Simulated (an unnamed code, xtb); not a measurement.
One start relaxed at several levels (xtb for GFN2-xTB, else the unnamed code in def2-TZVPD; the unnamed code runs restricted): C2H9BN (charge -1), drawn as [BH3-]N(C)C.

```xyz
13

C      0.2370    -1.1662     0.7486
B      1.0044     0.5232    -0.8966
C     -1.2859     0.5660     0.0532
N     -0.1901    -0.3169    -0.3734
H      1.0399    -1.8633     0.4225
H      0.6069    -0.5577     1.6052
H     -0.6128    -1.7924     1.0966
H      1.8775    -0.1991    -1.2687
H      1.4274     1.2389    -0.0395
H      0.6589     1.1869    -1.8251
H     -1.6395     1.1843    -0.8009
H     -0.9711     1.2372     0.8846
H     -2.1527    -0.0408     0.3933
```
Charge -1, spin multiplicity 1.

Bonds are judged by distance (1.2 times the sum of covalent radii, 1.32 for bridging hydrogen, 1.5 where pieces are held stiffly; atoms across a flat four-ring of two O, N, S or halogen bridges, and doubly bridged s-block atoms, are not joined).

```tsv
level	first stationary point	lowering from it (kcal/mol)	final structure	point group	B–N bonds (Å)	C–N bonds (Å)	B–H bonds (Å)	lowest mode (cm⁻¹)	rough cost (core-s, shared machine)
GFN2-xTB	minimum	0.0	same bonds	Cs	1.565	1.430	1.221 to 1.240	187	-
PBE0-D3(BJ)	minimum	0.0	same bonds	Cs	1.549	1.429	1.237 to 1.259	229	500
```

PBE0-D3(BJ): Another start of this set ends 22.8 kcal/mol lower at this level (C[BH-](C)N; C1).
